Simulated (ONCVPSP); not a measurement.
## Building the ONCV potential for Co (Z = 27) (revPBE, scalar-relativistic).

```
Element                 : Co
Generator               : ONCVPSP 4.0.1
Type                    : optimised norm-conserving Vanderbilt (ONCV)
Functional              : revPBE
Relativity              : scalar-relativistic
Frozen core             : [Ne] 3s2
Valence charge          : 15
Reference configuration : 3p6 3d7 4s1 (charge +1)
Partial waves           : 4s: rc 2.20 bohr, ncon 4, nbas 7, qcut 2.5 1/bohr, 2 projectors, debl 2.9 Ha; 3p: rc 0.40 bohr, ncon 3, nbas 8, qcut 18.2 1/bohr, 1 projector; 3d: rc 1.50 bohr, ncon 5, nbas 10, qcut 11.8 1/bohr, 3 projectors, debl 2.7 Ha
Local potential         : polynomial inside 0.35 bohr (lpopt 4, dvloc0 4 Ha)
Core correction         : Teter function, fcfact 3.25, rcfact 1.2
```

All-electron outer shells of the reference configuration (revPBE, scalar-relativistic, ld1.x):

```
shell  level (eV)  outermost node (bohr)  outermost maximum (bohr)
   3s     -111.24                   0.31                      0.66
   3p      -74.43                   0.28                      0.68
   3d      -16.87                      –                      0.67
   4s      -12.63                   0.96                      2.21
```

**Question.** Does the generator finish with these settings?

**Answer.** No. ONCVPSP 4.0.1 stopped with "ERROR pspot: first pseudo wave function has node, program will stop": the optimised pseudo-wave of the first projector has a node, so the radial equation cannot be inverted for a potential. It happened in the p channel.

Run time: the ONCVPSP run behind this lasted 0.76 s of wall time on one thread (processor not recorded).
